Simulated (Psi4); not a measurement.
The aim was a calculation of CH2O2, charge -1, doublet, geometry from GFN2-xTB (a state made from the parent by changing its charge; the spin is typed, not shown lowest) (a gas-phase anion, which may not be bound at this level) with Psi4 with PBE0/6-311G**.

The Psi4 input:
```
memory 2 GB

molecule mol {
2 -1
O     0.881652   -0.798003   -0.045411
C    -0.449991   -0.195814    0.203391
O    -0.574421    1.063372   -0.055258
H     1.433281   -0.024883   -0.206212
H    -1.191180   -0.923176   -0.208778
}

set {
  basis 6-311g**
  reference uks
}

energy('pbe0')
print_variables()
```

Output, abridged:

```
Traceback (most recent call last):
  File "psi4", line 375, in <module>
  File "<string>", line 15, in <module>
  File "site-packages/psi4/driver/molutil.py", line 285, in geometry
  File "site-packages/qcelemental/molparse/from_string.py", line 263, in from_string
  File "site-packages/qcelemental/molparse/from_string.py", line 237, in from_string
  File "site-packages/qcelemental/molparse/from_string.py", line 218, in parse_as_psi4_ish

qcelemental.exceptions.MoleculeFormatError: Unprocessable Molecule remnants under [psi4, xyz, xyz+, psi4+]:
2 -1

Printing out the relevant lines from the Psithon --> Python processed input file:
    from psi4.driver.wrapper_database import database, db, DB_RGT, DB_RXN
    from psi4.driver.wrapper_autofrag import auto_fragments
    psi4_io = core.IOManager.shared_object()
    core.set_memory_bytes(2000000000)

--> mol = geometry("""
    2 -1
    O     0.881652   -0.798003   -0.045411
    C    -0.449991   -0.195814    0.203391
    O    -0.574421    1.063372   -0.055258
    H     1.433281   -0.024883   -0.206212

!------------------------------------------------------------------!
!                                                                  !
!  Unprocessable Molecule remnants under [psi4, xyz, xyz+, psi4+]: !
! 2 -1                                                             !
!                                                                  !
!------------------------------------------------------------------!
```

Q: Why isn't this the intended calculation, and what should change?

A: Charge and multiplicity are swapped. The program stops before any SCF cycle: `qcelemental.exceptions.MoleculeFormatError: Unprocessable Molecule remnants under [psi4, xyz, xyz+, psi4+]:`. Mend: -1 2.
```diff
 molecule mol {
-2 -1
+-1 2
```
The mended run converges to -189.54196 Eh.
